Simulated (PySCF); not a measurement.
# NMR parameters of (Me2Al-mu-PSiH3)2

(Me2Al-mu-PSiH3)2, C4H24Al2P2Si4, point group C1.

Bonds: Al1-C2, Al1-C3, Al1-P4, Al1-P10, P4-Si5, P4-Si6, P4-Al7, Al7-C8, Al7-C9, Al7-P10, P10-Si11, P10-Si12. C2 carries H13, H14, H15; C3 carries H16, H17, H18; Si5 carries H19, H20, H21; Si6 carries H22, H23, H24; C8 carries H25, H26, H27; C9 carries H28, H29, H30; Si11 carries H31, H32, H33; Si12 carries H34, H35, H36.

GIAO calculations in PySCF 2.14 on the PBE0-D3(BJ)/def2-SVP structure: isolated species, non-relativistic, equivalent atoms averaged; basis pcSseg-1 (pcSseg-2 on Al).

(1) Give the isotropic shieldings (ppm) with B3LYP, PBE, PBE0.

(2) And the chemical shifts, against references computed in the same way?

(3) Which part of the shielding of P4/P10 depends on the functional?

Answers

(1) 
```json
{"atoms": "P4/P10", "environment": "phosphorus bonded to 2 Al, 2 Si", "B3LYP": "610.4", "PBE": "614.5", "PBE0": "640.5"}
{"atoms": "Si5/Si6/Si11/Si12", "environment": "silicon bonded to P, 3 H", "B3LYP": "415.4", "PBE": "416.0", "PBE0": "430.0"}
{"atoms": "Al1/Al7", "environment": "aluminium bonded to 2 C, 2 P", "B3LYP": "383.9", "PBE": "379.9", "PBE0": "396.4"}
{"atoms": "C2/C3/C8/C9", "environment": "carbon bonded to Al, 3 H", "B3LYP": "189.1", "PBE": "189.4", "PBE0": "194.0"}
{"atoms": "H19/H20/H21/H22/H23/H24/H31/H32/H33/H34/H35/H36", "environment": "hydrogen on a silicon bonded to P", "B3LYP": "27.24", "PBE": "26.86", "PBE0": "27.04"}
{"atoms": "H13/H14/H15/H16/H17/H18/H25/H26/H27/H28/H29/H30", "environment": "hydrogen on a carbon bonded to Al", "B3LYP": "31.77", "PBE": "31.53", "PBE0": "31.64"}
{"atoms": "HOMO–LUMO gap (eV)", "environment": "–", "B3LYP": "5.85", "PBE": "4.32", "PBE0": "6.16"}
```

(2) 
| atoms | nucleus, reference | B3LYP | PBE | PBE0 |
| --- | --- | --- | --- | --- |
| P4/P10 | $^{31}$P, H3PO4 | -313.0 | -318.8 | -330.4 |
| Si5/Si6/Si11/Si12 | $^{29}$Si, TMS | -77.6 | -81.4 | -78.0 |
| Al1/Al7 | $^{27}$Al, [Al(H2O)6]3+ | 187.3 | 180.9 | 179.8 |
| C2/C3/C8/C9 | $^{13}$C, TMS | -9.9 | -9.4 | -9.6 |
| H19/H20/H21/H22/H23/H24/H31/H32/H33/H34/H35/H36 | $^{1}$H, TMS | 4.14 | 4.33 | 4.23 |
| H13/H14/H15/H16/H17/H18/H25/H26/H27/H28/H29/H30 | $^{1}$H, TMS | -0.39 | -0.33 | -0.37 |

(3) Diamagnetic: B3LYP 981, PBE 980, PBE0 980 ppm; paramagnetic: B3LYP -371, PBE -366, PBE0 -340 ppm. The diamagnetic part, set mainly by inner electrons, hardly moves; the paramagnetic part goes with low-lying magnetically allowed excitations and carries the spread.

Experimental scales use liquid or dissolved standards, which lie at an offset from isolated H3PO4.

Wall times with 36 atoms in the input: B3LYP/pcSseg-1 Al:pcSseg-2 NMR shielding, 2.2 min; PBE/pcSseg-1 Al:pcSseg-2 NMR shielding, 2.2 min; PBE0/pcSseg-1 Al:pcSseg-2 NMR shielding, 2.4 min. They ran on 2 threads of Intel Xeon 6975P-C. The times give a sense of scale, and aren't a controlled comparison. The hosts were shared, so the times are rough.
